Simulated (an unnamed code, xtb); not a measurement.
## BFHOSi: which of two structures lies lower

Structure a: `O=B[SiH]F`, a doublet. Structure b: a doublet given by its coordinates. Both are isolated molecules in the gas phase, relaxed with B3LYP-D3(BJ)/def2-SVP; the shapes shown needn't be the lowest conformers.

a (Å):

```xyz
5

B    -0.2283    1.6857    1.2450
F    -1.0757    0.9224   -1.4853
O    -0.2484    2.4302    2.1925
Si   -0.0027    0.4982   -0.3353
H    -0.1902   -0.9402    0.0054
```

b (Å):

```xyz
5

B    -2.4157    1.4473   -1.0763
F    -3.2899    0.5075    1.6224
O    -3.2602    0.4767   -1.0291
Si   -2.2508   -0.0359    0.4722
H    -2.1237    2.4336   -1.6904
```

Close contacts (Å): B1–O3 1.29, B1–Si4 2.15, F2–Si4 1.64, O3–Si4 1.88, B1–H5 1.20.

Energies in hartree; the thermal terms are from B3LYP-D3(BJ)/def2-SVP harmonic frequencies (ideal gas, rigid rotor, one conformer each, 298.15 K, 1 atm) and include the zero-point energy:

|  | a | b |
| --- | --- | --- |
| E, CCSD(T)/def2-SVP | −488.861682 | −488.842160 |
| zero-point energy | 0.017816 | 0.017468 |
| H(298 K) − E | 0.023550 | 0.023273 |
| G(298 K) − E | −0.010768 | −0.010764 |

Work out ΔE, ΔE₀, ΔH and ΔG for a → b in kJ/mol (1 Eh = 2625.50 kJ/mol) and the equilibrium ratio [b]/[a].

1. ΔE = −488.842160 − (−488.861682) = +0.019522 Eh = +51.26 kJ/mol.
2. ΔE₀ = ΔE + ΔZPE = +0.019522 + (−0.000348) Eh = +50.34 kJ/mol.
3. ΔH = ΔE + (−0.000277) Eh = +50.53 kJ/mol.
4. ΔG = ΔE + (+0.000004) Eh = +51.27 kJ/mol, so ΔS = (ΔH − ΔG)/T = −2.5 J/(mol K).
5. kT = 0.9442 mEh, so K = [b]/[a] = exp(−ΔG/kT) = exp(−20.68) ≈ 1.0 × 10^−9.

Structure a is favoured at this temperature. An error of 4 kJ/mol in ΔG would change K by a factor of 5. Mirror images and further conformers aren't counted.

Other levels gave ΔE = +32.9 (B3LYP-D3(BJ)/def2-SVP); +58.6 (HF/def2-SVP); +67.5 (MP2/def2-SVP) kJ/mol. Open shells are spin-unrestricted. The correlated steps freeze 8 core orbitals. Programs: unnamed code.

Hardware: 12 timed runs behind this (inputs of 5 atoms), on one thread of Intel Xeon Platinum 8375C (Ice Lake). The unnamed code was a development build.
